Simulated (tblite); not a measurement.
Compound: C5H12OP2.
Z-matrix (Å and degrees, GFN2-xTB geometry), rows numbered from 1:
```
C 
C   1  1.5018
O   2  1.2101  1  122.73
C   2  1.4986  1  116.86  3   178.66
P   4  1.8768  2  106.57  1  -142.74
C   5  1.8535  4   97.18  2   173.23
C   5  1.8575  4   98.58  2   -88.05
P   7  1.8696  5  114.47  4    55.24
H   1  1.0887  2  109.01  3  -113.42
H   1  1.0865  2  110.40  3     6.66
H   1  1.0880  2  110.01  3   128.24
H   4  1.0945  2  108.75  1   100.61
H   4  1.0911  2  112.29  1   -20.76
H   6  1.0884  5  109.00  4   -75.63
H   6  1.0895  5  111.85  4    45.63
H   6  1.0883  5  108.81  4   166.61
H   7  1.0973  5  109.71  4   -65.35
H   7  1.0941  5  107.60  4   176.75
H   8  1.3860  7   96.47  5    72.78
H   8  1.4106  7   92.20  5   165.20
```

Calculated harmonic vibrations of the isolated species, GFN2-xTB (tblite), most abundant isotopes, no scaling. Errors from tens to a few hundred cm⁻¹ against measured bands are possible. Modes of hydrogen on phosphorus can be 10 to 20 % off. One conformer, not necessarily the lowest.

Harmonic wavenumbers (cm⁻¹): 35.0, 70.6, 101.6, 123.1, 134.8, 177.2, 189.9, 216.5, 257.7, 290.3, 367.2, 407.0, 480.7, 549.8, 634.6, 677.8, 721.2, 730.7, 752.6, 777.9, 842.0, 854.8, 887.0, 903.0, 913.1, 948.5, 990.4, 1055.2, 1079.4, 1130.5, 1139.1, 1154.8, 1230.4, 1322.4, 1364.5, 1385.3, 1401.5, 1443.8, 1447.6, 1454.1, 1460.3, 1721.2, 2189.0, 2377.1, 2884.8, 2920.9, 2927.0, 2973.2, 2984.5, 3012.5, 3017.7, 3021.0, 3029.8, 3059.6.

A = 1542, B = 1280, C = 768.8 MHz; mass 150.036 u (most abundant isotopes); point group C1, symmetry number 1.

Task: Zero-point energy?

Result: Half the sum of the wavenumbers: 34111 cm⁻¹ = 97.53 kcal/mol.

Task: Give the ideal-gas entropy at 200 K and 1 bar in the rigid-rotor, harmonic-oscillator model (classical rotation).

Result: Translation 38.97, rotation 28.55, vibration 23.59: S = 91.1 cal/(mol K).

Task: And Cp and H(200 K) − H(0)?

Result: Cp = 32.13 cal/(mol K), of which vibrations give 24.18 (their classical limit is 54 R = 107.3); H(200 K) − H(0) = 4.13 kcal/mol without the zero-point energy, 2.54 from vibrations.

Task: What must be added to the electronic energy to get the Gibbs energy at 200 K and 1 bar?

Result: ZPE + [H(200 K) − H(0)] − T·S = 97.53 + 4.13 − 18.22 = 83.44 kcal/mol.

Task: How do the functions run with temperature in this model?

Result: 
```
T (K)  S (cal/(mol K))  Cp (cal/(mol K))  H − H(0) (kcal/mol)  G − H(0) (kcal/mol)  ln q(vib)
  100             72.9              21.6                 1.44                -5.85       2.23
  300            106.2              43.0                 7.89               -23.97       8.61
  500            132.8              61.8                18.47               -47.94      14.60
  800            166.1              79.7                39.91               -92.95      22.94
 1000            184.7              87.5                56.67              -128.07      28.03
```

q(vib) and H(0) count from the zero-point level.

Task: Blend soft modes into free rotors: weight 1/[1 + (100 cm⁻¹/ν̃)⁴] for the oscillator and the rest for a rotor with moment μB/(μ + B), μ = h/(8π²ν), B = 10⁻⁴⁴ kg m². What vibrational entropy results?

Result: 21.92 cal/(mol K) in place of 23.59, which changes −T·S at 200 K by +0.33 kcal/mol.

Hindered rotation and anharmonicity are outside this model. Other conformers, if any are populated, would add a mixing term that is left out. The structure is chiral; the term R ln 2 for an equal mix with its mirror image is left out.
